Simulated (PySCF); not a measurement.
From a computed spectrum to the compound

A species of 7 atoms with charge 0 has these harmonic modes (PBE0, small Gaussian bases with core potentials, PySCF 2.14.0):

```csv
cm⁻¹,km/mol,symmetry
109,4.2,a1
156,1.5,e
156,1.5,e
170,0.0,a2
285,329.0,e
285,329.0,e
373,31.1,e
373,31.1,e
415,262.5,a1
563,176.0,e
563,176.0,e
614,60.7,a1
4006,137.7,e
4006,137.7,e
4009,105.4,a1
```

Which species is it, and in which structure?

Cm(OH)3 (octet):
```xyz
7

Cm    0.0000    0.0000   -0.1260
O     1.9645    0.0000    0.5741
H     2.7028    0.0000    1.1817
O    -0.9822    1.7013    0.5741
H    -1.3514    2.3407    1.1817
O    -0.9822   -1.7013    0.5741
H    -1.3514   -2.3407    1.1817
```
Ideal gas at 298.15 K and 1 bar: S = 376.2 J/(mol K), Cp = 111.6 J/(mol K), H − H(0 K) = 22.9 kJ/mol (rigid rotor, harmonic modes, spin degeneracy alone). Open shells may have lower solutions than the one found.
 This is one of several that fit.

The PySCF run behind this (7 atoms in its input) took 82 s of wall time on 4 threads of Arm Neoverse V2. The host was shared with other jobs.
